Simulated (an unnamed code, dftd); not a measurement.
Reaction: C3H6O (SMILES C[C@H]1CO1) → C3H6O (SMILES C=CCO)
Each species at its own B3LYP-D3(BJ)/def2-TZVP minimum (unnamed code), one conformer.

Quantity: isomerisation energy (enthalpy at 298 K, B3LYP-D3(BJ) rigid-rotor harmonic-oscillator terms), in kcal/mol. Open shells are spin-unrestricted; no spin-orbit coupling. Cores are frozen in correlated methods. Rows without X2C or -DK are non-relativistic. CBS(X,Y): correlation extrapolated as X^-3, Hartree-Fock from the larger set. A bracket is a step between two methods taken in the basis named. Functionals run without relativity, which enters their misses. Double hybrids freeze cores in their MP2 part. 'core' is core correlation in cc-pwCVTZ, 'X2C' scalar relativity in cc-pVTZ-DK, both at CCSD(T).

```
level                                                                            program  isomerisation energy (kcal/mol)  difference against the last row
------------------------------------------------------------------------  --------------  -------------------------------  -------------------------------
PBE-D4/def2-TZVPD                                                        unnamed + dftd4                             -4.0                              3.9
PBE/def2-TZVPD                                                                   unnamed                             -3.9                              4.0
r2SCAN-D3(BJ)/def2-TZVPD                                                 unnamed + dftd3                             -4.3                              3.6
r2SCAN/def2-TZVPD                                                                unnamed                             -4.2                              3.7
B3LYP-D4/def2-TZVPD                                                      unnamed + dftd4                             -8.1                             -0.2
r2SCANh-D4/def2-TZVPD                                                    unnamed + dftd4                             -4.2                              3.7
B2GP-PLYP-D3(BJ)/def2-TZVPD                                              unnamed + dftd3                             -7.1                              0.8
B2GP-PLYP-D4/def2-TZVPD                                                  unnamed + dftd4                             -7.0                              0.9
MP2/cc-pVTZ                                                                      unnamed                             -5.1                              2.8
CCSD/CBS(cc-pVTZ,cc-pVQZ)                                                        unnamed                             -8.0                             -0.1
CCSD(T)/cc-pVDZ                                                                  unnamed                             -6.4                              1.5
CCSDT(Q)/cc-pVDZ                                                                 unnamed                             -6.4                              1.5
CCSD(T)/CBS(cc-pVTZ,cc-pVQZ) + [CCSDT(Q) - CCSD(T)]/cc-pVDZ + core + X2C         unnamed                             -7.9                              0.0
```
